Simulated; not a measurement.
Bk6+, configuration [Rn] 5f(5/2: 4, 7/2: 0) 7p(1/2: 1, 3/2: 0) (not the ground configuration).

All-electron calculation, Dirac Kohn-Sham, BLYP, spin-unpolarised, spherical densities, finite nucleus; Fermi nuclear charge, rms radius 5.82 fm (estimated from 0.836 A^(1/3) + 0.57 fm). Program: a radial shooting solver on a logarithmic mesh with Libxc functionals.

Energy parts (eV):
| part | energy |
|---|---|
| total | -875975.17 |
| kinetic | 1104708.81 |
| electron-nucleus | -2281987.01 |
| Hartree | 315623.34 |
| exchange-correlation | -14320.31 |

Orbitals (lengths in bohr, moments of r in powers of bohr; r(max) is where P^2 peaks):
orbital  occ.  eigenvalue (eV)    r(max)
1s1/2       2        -131803.4  0.007361
2s1/2       2        -25202.45   0.04472
2p1/2       2        -24383.47   0.03138
2p3/2       4        -19386.67   0.04098
3s1/2       2        -6541.077    0.1266
3p1/2       2        -6159.838    0.1167
3p3/2       4        -4992.629    0.1356
3d3/2       4        -4387.380    0.1038
3d5/2       6        -4158.035    0.1088
4s1/2       2        -1787.558    0.2809
4p1/2       2        -1611.444    0.2762
4p3/2       4        -1298.841    0.3123
4d3/2       4        -1018.696    0.2992
4d5/2       6        -962.3009    0.3093
4f5/2       6        -593.4724    0.2597
4f7/2       8        -578.1133    0.2640
5s1/2       2        -478.6255    0.5749
5p1/2       2        -406.9673    0.5877
5p3/2       4        -327.3180    0.6598
5d3/2       4        -221.2426    0.7010
5d5/2       6        -209.0845    0.7234
6s1/2       2        -136.4487     1.174
6p1/2       2        -112.7121     1.253
6p3/2       4         -95.8582     1.413
5f5/2       4         -91.3301    0.8489
5f7/2       0         -89.3274    0.8629
7p1/2       1         -48.7060     2.615
7p3/2       0         -44.0986     2.895

The highest occupied level is 7p1/2 at -48.706 eV. The configuration is held as typed, so some empty levels lie below it. Summed over all electrons, <r^2> = 45.44 bohr^2, which gives a Langevin (diamagnetic) susceptibility term of -36 x 10^-6 cm^3/mol.

Run time: the run behind this needed 0.26 s of wall time on one thread (processor not recorded).
